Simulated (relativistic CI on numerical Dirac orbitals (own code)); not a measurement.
## Line list: Electric-dipole lines, Rg66+

These numbers are calculated, not measured: Dirac-Coulomb-Breit CI, orbitals from a KLI potential per configuration, model QED, unscaled Slater integrals (own radial code, finite nucleus).

Configurations in the expansion (outside the closed core [Ar] 3d10): 4s2 4p6 4d9, 4s2 4p6 4d8 4f, 4s2 4p5 4d10, 4s2 4p5 4d9 4f, 4s 4p6 4d10, 4s 4p6 4d9 4f, 4s2 4p6 4d8 5s, 4s2 4p6 4d7 4f 5s, 4s2 4p6 4d8 5p, 4s2 4p5 4d9 5s, 4s2 4p6 4d8 5f, 4s2 4p6 4d7 5s 5p, 4p6 4d10 4f, 4s2 4p5 4d9 5d, 4s2 4p6 4d8 6p, 4p6 4d10 5p, 4p6 4d9 4f2, 4p6 4d8 4f3, 4p5 4d10 4f2, 4p5 4d9 4f3, 4p6 4d8 4f2 5s, 4s2 4p6 4d7 5s2, 4s2 4p6 4d6 4f 5s2, 4s2 4p5 4d7 4f 5s2, 4s 4p6 4d7 4f 5s2, 4p6 4d10 5s, 4p5 4d10 4f 5s. Double excitations out of closed p, d and f shells are left out; levels of such configurations are missing from the list, as are those of other unlisted configurations, and high levels can miss mixing partners. These lack a partner that the ground configuration has and come out too high: 4s2 4p6 4d8 5p, 4s2 4p5 4d9 5s, 4s2 4p6 4d8 5f, 4s2 4p5 4d9 5d, 4s2 4p6 4d8 6p.

| λ vac (Å) | Lower | Upper | A (s⁻¹) | gf | Branching (%) |
| --- | --- | --- | --- | --- | --- |
| 7.3150 | 4s2 4p6 4d9 2D_5/2 [1] | 4s2 4p6 4d8 5p 2F°_7/2 [262] | 2.03e+13 | 1.30e+00 | 87.5 |
| 7.3169 | 4s2 4p6 4d9 2D_5/2 [1] | 4s2 4p6 4d8 5p 2D°_5/2 [260] | 2.71e+13 | 1.31e+00 | 91.3 |
| 8.2748 | 4s2 4p6 4d9 2D_5/2 [1] | 4s2 4p6 4d8 5p 2F°_7/2 [184] | 2.00e+13 | 1.64e+00 | 99.7 |
| 8.3005 | 4s2 4p6 4d9 2D_3/2 [2] | 4s2 4p6 4d8 5p 2D°_3/2 [222] | 3.13e+13 | 1.29e+00 | 99.7 |
| 10.455 | 4s2 4p6 4d9 2D_3/2 [2] | 4s2 4p5 4d10 2P°_1/2 [164] | 6.19e+13 | 2.03e+00 | 100.0 |
| 10.476 | 4s2 4p6 4d8 4f 2K°_13/2 [37] | 4s2 4p5 4d9 4f 2I_11/2 [271] | 3.59e+13 | 7.08e+00 | 60.5 |
| 21.202 | 4s2 4p6 4d9 2D_5/2 [1] | 4s2 4p6 4d8 4f 2P°_3/2 [65] | 1.64e+13 | 4.42e+00 | 100.0 |
| 21.510 | 4s2 4p6 4d9 2D_5/2 [1] | 4s2 4p6 4d8 4f 2D°_5/2 [60] | 1.15e+13 | 4.79e+00 | 99.9 |
| 21.537 | 4s2 4p6 4d9 2D_5/2 [1] | 4s2 4p6 4d8 4f 2F°_7/2 [59] | 1.24e+13 | 6.92e+00 | 100.0 |
| 21.607 | 4s2 4p6 4d9 2D_3/2 [2] | 4s2 4p6 4d8 4f 2F°_5/2 [83] | 1.14e+13 | 4.79e+00 | 100.0 |
| 21.910 | 4s2 4p6 4d9 2D_3/2 [2] | 4s2 4p6 4d8 4f 2D°_3/2 [78] | 8.79e+12 | 2.53e+00 | 100.0 |
| 24.114 | 4s2 4p6 4d8 4f 4I°_15/2 [15] | 4s2 4p5 4d9 4f 4H_13/2 [116] | 5.75e+12 | 7.02e+00 | 79.8 |
| 24.138 | 4s2 4p6 4d8 4f 2I°_13/2 [6] | 4s2 4p5 4d9 4f 2H_11/2 [100] | 5.96e+12 | 6.25e+00 | 82.8 |
| 24.176 | 4s2 4p6 4d8 4f 4F°_7/2 [5] | 4s2 4p5 4d9 4f 4F_5/2 [96] | 3.36e+12 | 1.77e+00 | 50.3 |
| 24.189 | 4s2 4p6 4d8 4f 4H°_13/2 [18] | 4s2 4p5 4d9 4f 4G_11/2 [118] | 4.36e+12 | 4.59e+00 | 64.4 |
| 24.254 | 4s2 4p6 4d8 4f 4H°_11/2 [9] | 4s2 4p5 4d9 4f 4G_9/2 [101] | 5.19e+12 | 4.58e+00 | 74.0 |
| 24.342 | 4s2 4p6 4d8 4f 4G°_9/2 [7] | 4s2 4p5 4d9 4f 2G_7/2 [98] | 4.57e+12 | 3.24e+00 | 70.0 |
| 25.695 | 4s2 4p6 4d8 4f 2I°_13/2 [6] | 4s2 4p5 4d9 4f 2I_13/2 [87] | 1.33e+12 | 1.84e+00 | 83.9 |
| 27.300 | 4s2 4p6 4d9 2D_5/2 [1] | 4s2 4p6 4d8 4f 2F°_7/2 [28] | 1.79e+12 | 1.60e+00 | 100.0 |
| 27.322 | 4s2 4p6 4d9 2D_5/2 [1] | 4s2 4p6 4d8 4f 2F°_5/2 [27] | 1.78e+12 | 1.20e+00 | 100.0 |

Terms are leading LS components. Brackets give the number of a level in order of energy, since labels repeat. The list gives strong lines, with weight on those to low levels, without lines whose two gauges differ by over a factor of 2.5, among the lowest 400 of 8065 levels, so that lines to higher ones, which can be the strongest, are missing. Levels whose partners in the same complex of configurations lie outside the list can be far off, and so can their lines. Rates are taken at the computed energies, electric ones in the length gauge.

At this charge energies of transitions that change n are usually good to better than 1 %, and those within a shell (Δn = 0) to a few per cent.

LS names give the leading component of a level, which can be under half, so a name can repeat, a term be missing and a line seem to break the LS rules.

Run time: the calculation behind this took 11 s on one thread of Intel Xeon Platinum 8223CL (Skylake/Cascade Lake). The host was shared with other jobs, which can slow a run.
